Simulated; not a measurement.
A geometry optimisation was started from the structure below. Al(Me)F (intended: SMILES [CH3][Al][F]), torsions set: F6-Al1-C2-H3 = 0 deg.

```xyz
6

Al     0.5146    -0.8928     0.9443
C      0.0301     0.5642    -0.3766
H     -0.9117     0.3768    -0.8982
H      0.7953     0.7287    -1.1420
H     -0.0847     1.4999     0.1816
F     -0.3435    -2.2768     1.2911
```
Charge 0, spin multiplicity 2.

**Question.** Describe the outcome of relaxing it with CAM-B3LYP/def2-TZVP, unrestricted as run.

**Answer.** After 6 energy evaluations the energy has fallen by 1.86 kcal/mol and the intended bonds are there. The end point (Cs): first-order saddle, 50i cm⁻¹. The set torsions now read 0°. The lowest imaginary mode moves mainly H4, H5, H3.
Followed downhill from there, the structure relaxes by a further 0.14 kcal/mol and now the bonds are those of the previous point (now against before: another conformation, F–Al–C–H torsions 59/180° against 0/120°). The end point (Cs): minimum. The set torsions now read 59°.

Final geometry:
```xyz
6

Al     0.2799    -0.6874     1.1848
C      0.0048     0.5651    -0.3006
H     -1.0431     0.5279    -0.6076
H      0.6151     0.2491    -1.1498
H      0.2611     1.5916    -0.0441
F     -0.0870    -2.2755     0.8731
```

At the end point <S²> = 0.75. Bonds are judged by distance (1.2 times the sum of covalent radii, 1.32 for bridging hydrogen, 1.5 where pieces are held stiffly; atoms across a flat four-ring of two O, N, S or halogen bridges, and doubly bridged s-block atoms, are not joined).
